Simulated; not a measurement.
One change: `C#C[Si](F)(F)C#C` becomes `C#C[SiH](F)F`.

PBE0-D4/def2-TZVP geometries, multiplicity 1.

```json
{"property": "ideal-gas entropy at 298 K and 1 bar (rigid rotor, harmonic PBE0-D4/def2-TZVP) / J/(mol·K)", "`C#C[Si](F)(F)C#C`": "361"}
{"property": "HOMO–LUMO gap (ωB97M-V/def2-TZVPP) / eV", "`C#C[Si](F)(F)C#C`": "11.90"}
{"property": "zero-point energy (PBE0-D4/def2-TZVP) / kJ/mol", "`C#C[Si](F)(F)C#C`": "118.9"}
{"property": "HOMO–LUMO gap (B3LYP/def2-TZVPP) / eV", "`C#C[Si](F)(F)C#C`": "7.12"}
{"property": "LUMO energy (PBE/def2-TZVPP) / eV", "`C#C[Si](F)(F)C#C`": "-2.08"}
{"property": "size of the dipole moment (PBE/def2-TZVPP) / D", "`C#C[Si](F)(F)C#C`": "2.48"}
```

(1) What does the change do to each property? (Best estimate.)

Results:

(1) The calculation gave: 
| property | `C#C[SiH](F)F` | shift |
| --- | --- | --- |
| ideal-gas entropy at 298 K and 1 bar (rigid rotor, harmonic PBE0-D4/def2-TZVP) / J/(mol·K) | 318 | -43 |
| HOMO–LUMO gap (ωB97M-V/def2-TZVPP) / eV | 12.54 | 0.64 |
| zero-point energy (PBE0-D4/def2-TZVP) / kJ/mol | 90.0 | -28.9 |
| HOMO–LUMO gap (B3LYP/def2-TZVPP) / eV | 7.73 | 0.61 |
| LUMO energy (PBE/def2-TZVPP) / eV | -1.75 | 0.33 |
| size of the dipole moment (PBE/def2-TZVPP) / D | 2.07 | -0.41 |

With PBE0 the HOMO falls by 0.27 eV and the LUMO rises by 0.36 eV, so the gap widens by about 0.63 eV. PBE moves the HOMO by -0.25 eV and ωB97M-V by -0.30 eV. The zero-point energy changes by -28.9 kJ/mol with -6 modes. Dipoles are sizes alone; their direction can turn.

B3LYP here is the variant with VWN-RPA as its local correlation; programs differ in this.

Positive LUMOs are unbound, so they and the gaps depend on the basis.

Wall-clock times of runs on species here (7 to 9 atoms): PBE0-D4/def2-TZVPP single point (2 runs), 2.5 to 2.7 s each; B97M-V/def2-TZVPP single point (2 runs), 7.5 to 8.5 s each; wB97M-V/def2-TZVPP single point (2 runs), 9.5 to 11 s each; PBE0-D4/def2-TZVP relaxation (2 runs), 23 s each; PBE0-D4/def2-TZVP vibrational analysis (2 runs), 67 s to 2.2 min each. They ran on 2 to 4 threads of Arm Neoverse V2 (where recorded). Some hosts were shared, and the program was a development build.
